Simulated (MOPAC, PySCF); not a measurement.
C$_{3}$H$_{4}$OS, SMILES `S=CC(C)=O` (O–C–C–S torsion 180°), neutral singlet in the gas phase. 

Cartesian coordinates (Å):
SMILES: CC(=O)C=S
```xyz
9

C     -0.8299    -0.2839    -0.7862
C     -0.1474    -0.2830     0.5517
O     -0.5722    -0.8880     1.5130
C      1.1273     0.4990     0.7333
S      1.8794     1.3684    -0.3956
H     -0.1571    -0.6666    -1.5553
H     -1.7250    -0.8976    -0.7291
H     -1.0880     0.7346    -1.0809
H      1.5129     0.4171     1.7491
```
Charge 0, spin multiplicity 1.

All levels are single points at this geometry (B3LYP-D3(BJ)/def2-TZVP); Pople sets use spherical d functions. Orbital energies aren't observables, and empty levels follow the basis.

HF/STO-3G in PySCF gives dipole (D) = 1.04.

Task: Estimate the dipole (D) from each of these levels: TPSSh-D3(BJ)/def2-TZVP in PySCF; B3LYP/6-311+G** in PySCF; B3LYP/6-31G* in PySCF; HF/3-21G in PySCF; AM1 in MOPAC.

Result: 
| level | dipole (D) |
|---|---|
| TPSSh-D3(BJ)/def2-TZVP in PySCF | 1.35 |
| B3LYP/6-311+G** in PySCF | 1.55 |
| B3LYP/6-31G* in PySCF | 1.16 |
| HF/3-21G in PySCF | 1.13 |
| AM1 in MOPAC | 0.94 |
